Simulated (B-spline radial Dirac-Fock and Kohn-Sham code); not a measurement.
## How the binding energies of No²³⁺ add up

System: No²³⁺, configuration [Xe] 4f14 5d10 6s1; nuclear rms radius 5.8989 fm (A = 259).

Calculated with an atomic code on a B-spline grid, using Dirac-Fock (average of configuration) total-energy differences with a finite nucleus, the Breit interaction including its frequency dependence, and self-energy and vacuum-polarisation corrections. Correlation energy is missing from these numbers. Energies are counted from the vacuum level. Subshells whose hole state is unreliable or did not converge are left out.

All terms are in eV, carry their sign (relaxation lowers the binding energy) and add up to the binding energy; ⟨r⟩ is the mean radius of the orbital in the initial state.

```csv
subshell,−ε (Koopmans),relaxation,Gaunt,retardation,QED,binding energy,⟨r⟩ (bohr)
K,150960.3,-104.74,-768.60,75.01,-372.11,149789.9,0.012
L1,30038.9,-57.99,-99.63,8.15,-66.09,29823.3,0.048
L2,29073.1,-64.67,-165.98,14.20,-8.96,28847.6,0.038
L3,22582.1,-56.02,-98.59,24.98,-9.41,?,0.050
M1,8342.4,-29.01,-20.92,1.82,-15.42,8278.9,0.125
M2,7898.5,-30.79,-34.15,2.30,-2.56,7833.3,0.117
M3,6349.1,-26.21,-19.79,5.27,-2.65,6305.7,0.138
M4,5667.6,-30.25,-15.09,1.54,0.98,5624.8,0.118
M5,5376.8,-28.83,-10.74,1.68,0.30,5339.2,0.124
N1,2705.2,-10.22,-5.32,0.49,-4.27,2685.9,0.269
N2,2497.0,-10.29,-8.67,0.56,-0.60,2478.0,0.266
N3,2065.3,-8.19,-4.59,1.36,-0.66,2053.2,0.304
N4,1740.0,-8.67,-2.91,0.26,0.31,1729.0,0.297
N5,1663.7,-8.09,-1.82,0.31,0.13,1654.2,0.307
N6,1235.0,-9.30,-0.37,-0.08,0.31,1225.6,0.289
N7,1213.8,-8.98,0.14,-0.07,0.24,1205.1,0.294
O2,959.7,-1.89,-2.34,0.15,-0.14,955.5,0.549
O3,837.8,-1.38,-1.22,0.39,-0.17,835.4,0.614
O4,695.4,-1.28,-0.65,0.07,0.10,693.6,0.646
O5,675.4,-1.14,-0.39,0.08,0.05,674.0,0.666
P1,521.3,-0.30,-0.55,0.05,-0.44,520.1,0.965
```

Question: Which binding energy belongs in the row of L3?

Answer: 22443.1 eV, the sum of the terms in that row (to rounding).

For the deepest level, K (1s), the Breit terms make up -0.463 % of the binding energy, QED -0.248 % and orbital relaxation -0.070 %.

Spin-orbit splittings: 2p 6404.6 eV, 3p 1527.6 eV, 3d 285.6 eV, 4p 424.8 eV, 4d 74.80 eV, 4f 20.52 eV, 5p 120.1 eV, 5d 19.53 eV.

Going to the tabulated ground configuration of the next ion removes an electron from P1 (6s), computed at 520.1 eV. NIST lists 520 ± 4 eV as the ionisation energy of this species (theoretical), -0.09 eV from the computed value, within the stated uncertainty.
